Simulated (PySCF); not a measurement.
A species of formula C7H9NOS has this rotational fingerprint, computed with PBE0/pcSseg-1 in PySCF (dipole) on a GFN2-xTB geometry, gas phase:

- Rotational constants: A = 2415, B = 662.4, C = 582.9 MHz
- Dipole components: |μa| = 0.94 D, |μb| = 1.17 D, |μc| = 1.27 D
- Inertial defect: -105.14 u·Å²
- κ: -0.91

**Question.** Which structure is it? (One computed conformer of each.)
A. `[CH:1]#[C:2][C@@H:3]1[CH2:4][NH:5][C:6](=[O:7])[C@H:8]1[S:9][CH3:10]` with C6–C8–S9–C10 -72°, C2–C3–C4–N5 -92°, C3–C4–N5–C6 -17°, C4–N5–C6–O7 -178°, N5–C6–C8–S9 -100°
B. `[CH3:1][C:2](=[S:3])[C@@H:4]1[CH:5]=[CH:6][C@@H:7]1[NH:8][CH:9]=[O:10]` with C1–C2–C4–C5 -156°, C6–C7–N8–C9 174°, C7–N8–C9–O10 -5°
C. `[CH2:1]=[CH:2][CH2:3][c:4]1[n:5][cH:6][c:7]([CH2:8][OH:9])[s:10]1` with C1–C2–C3–C4 109°, C2–C3–C4–N5 103°, C6–C7–C8–O9 -92°, C7–C8–O9–H -59°
D. `[CH3:1][C:2]1([CH3:3])[CH2:4][CH:5]=[C:6]([C:7]#[N:8])[S@@:9]1=[O:10]` with C1–C2–C4–C5 -148°, C2–C4–C5–C6 19°, C5–C6–S9–O10 88°, C1–C2–S9–C6 148°

**Answer.** C. It is C=CCc1ncc(CO)s1, a near-prolate asymmetric top, point group C1. The candidates at the same level (rigid rotor, commonest isotopes):

| SMILES | A (MHz) | B (MHz) | C (MHz) | μa (D) | μb (D) | μc (D) | Δ (u·Å²) | point group | rotor |
| --- | --- | --- | --- | --- | --- | --- | --- | --- | --- |
| CC1(C)CC=C(C#N)[S@@]1=O | 2090 | 919.2 | 800.6 | 5.05 | 4.21 | 0.05 | -160.40 | C1 | asymmetric top |
| CC(=S)[C@@H]1C=C[C@@H]1NC=O | 1400 | 1107 | 844.6 | 0.88 | 1.89 | 0.03 | -219.19 | C1 | asymmetric top |
| C=CCc1ncc(CO)s1 | 2415 | 662.4 | 582.9 | 0.94 | 1.17 | 1.27 | -105.14 | C1 | near-prolate asymmetric top |
| C#C[C@@H]1CNC(=O)[C@H]1SC | 1764 | 870.6 | 768.6 | 1.84 | 0.76 | 1.55 | -209.43 | C1 | asymmetric top |

`CC(=S)[C@@H]1C=C[C@@H]1NC=O` has B 67 % too high; `CC1(C)CC=C(C#N)[S@@]1=O` has B 39 % too high; `C#C[C@@H]1CNC(=O)[C@H]1SC` has C 32 % too high. No structure here is proved a minimum.

Run times: 4 timed runs behind this (PBE0/pcSseg-1 NMR shielding; inputs of 19 atoms) needed 45 s to 2.4 min of wall time each, on one thread of various Arm Neoverse and Intel Xeon processors. The hosts were shared, so the times are rough.
